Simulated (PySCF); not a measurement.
Run record: geometry optimisation, WCp(NCS)(CO)3, `[O+]#[C-]->[W+]1234(<-[C-]#[O+])(<-[C-]#[O+])([N]=C=S)<-[cH]5[cH]->1[cH]->2[cH-]->3[cH]->45`.

Computed with PBE0-D3(BJ)/def2-SVP geometry optimisation, gas phase, def2 core potentials past Kr (PySCF 2.14.0). Start geometry: GFN2-xTB. The command runs a driver script over a list of jobs; the input below is this job's line of settings and its coordinates in Å.

Command:
```bash
OMP_NUM_THREADS=2 python probes_run.py task.json out
```

Input:
```
{"job": {"xc": "PBE0", "basis": "def2-SVP", "d3": "d3bj", "grid": 1, "maxiter": 40, "shake": 0.03, "kind": "geom"}, "charge": 0, "multiplicity": 1}
W     -0.158790    -0.070340    -0.377910
C     -1.136750     0.760250     1.586240
C      0.194450     1.110100     1.601410
C      1.099340    -0.080330     1.654910
C      0.093910    -1.198110     1.595840
C     -1.226510    -0.638800     1.583110
H     -1.918870     1.451550     1.741300
H      0.704380     2.125610     1.769050
H      2.065500    -0.142260     1.861760
H      0.357640    -2.224190     1.809290
H     -2.152670    -1.230550     1.761730
N      1.788720    -0.007330    -1.000840
C      2.634660     0.009210    -1.758740
S      4.002410    -0.029330    -2.538860
C     -0.290800     1.493980    -1.674910
O     -0.389830     2.467140    -2.356700
C     -2.008760     0.061290    -1.255140
O     -3.022150     0.058220    -1.838300
C     -0.296440    -1.529320    -1.677490
O     -0.477010    -2.372650    -2.386420
```

Output:
```
step   0  E = -1090.29305381  max force = 0.197561
step   1  E = -1090.34858173  max force = 0.029283
step   2  E = -1090.35578703  max force = 0.013382
step   3  E = -1090.35844448  max force = 0.007459
step   4  E = -1090.35914696  max force = 0.002630
step   5  E = -1090.35927804  max force = 0.001272
step   6  E = -1090.35936782  max force = 0.001691
step   7  E = -1090.35942975  max force = 0.001501
step   8  E = -1090.35948684  max force = 0.000940
step   9  E = -1090.35952691  max force = 0.000703
step  10  E = -1090.35954666  max force = 0.000591
step  11  E = -1090.35955544  max force = 0.000673
step  12  E = -1090.35955832  max force = 0.000704
step  13  E = -1090.35956055  max force = 0.000436
optimisation converged
```

Energies in Eh; «max force» is the largest Cartesian gradient component in Eh/bohr.

Question: Give the first gradient maximum in eV/Å.

Answer: With 1 Eh/bohr = 51.422 eV/Å, 10.159 eV/Å.

Question: How much energy does the optimisation release, in kJ/mol?

Answer: E(step 0) − E(last step) = 0.066507 Eh, which is 174.6 kJ/mol.

Summary of the converged run: final energy -1090.35956 Eh after 13 steps; dipole 7.15 D.

Question: Where do the atoms end?

Answer: 0.167 Å rms from the input after alignment:
```
atom  x, y, z in Å
W1    -0.2559    0.0145   -0.4070
C2    -1.1298    0.7251    1.6055
C3     0.2436    1.1162    1.6350
C4     1.0234   -0.0686    1.6472
C5     0.1630   -1.1929    1.6025
C6    -1.1793   -0.7058    1.5831
H7    -1.9860    1.3961    1.6525
H8     0.6243    2.1352    1.6749
H9     2.1111   -0.1059    1.6184
H10    0.4708   -2.2371    1.6121
H11   -2.0801   -1.3169    1.6092
N12    1.6907    0.0034   -1.1554
C13    2.7164   -0.0053   -1.7577
S14    4.1137   -0.0176   -2.5248
C15   -0.2909    1.6516   -1.5855
O16   -0.3053    2.6155   -2.2015
C17   -2.1525    0.0454   -1.0816
O18   -3.2259    0.0606   -1.4891
C19   -0.3262   -1.5792   -1.6447
O20   -0.3628   -2.5202   -2.2938
```

Time: 5.7 min wall, 13 min CPU; peak memory 2.0 GiB. Hardware: an Intel Xeon 6975P-C with 2 threads, no GPU, shared host.
Labels such as C1 count atoms from 1, the log's own numbers from 0.
